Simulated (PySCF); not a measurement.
Cl₃Pb (SMILES [Cl][Pb-]([Cl])[Cl]), charge -1, singlet, geometry from GFN2-xTB (such geometries of metal compounds can be far from the true shape) (core potentials on Pb).

The PySCF input:
```python
from pyscf import gto, scf, dft

mol = gto.M(
    atom='''
Pb   -0.003618    0.007159    0.424086
Cl    2.271127   -0.563430   -0.653220
Cl   -0.648528    2.226126   -0.725219
Cl   -1.605147   -1.697227   -0.667150
''',
    basis='def2-svp',
    ecp={'Pb': 'def2-svp'},
    charge=-1,
    spin=0,
    verbose=4,
)

mf = dft.RKS(mol)
mf.xc = 'b97-1'
mf.kernel()
```

**Question.** What is the computed HOMO-LUMO gap (B97-1/def2-SVP in PySCF)?

**Answer.** 5.58 eV

**Question.** What total energy does B97-1/def2-SVP give?

**Answer.** -1573.1339 Eh

**Question.** Estimate the number of basis functions that B97-1/def2-SVP returns for this input.

**Answer.** 80
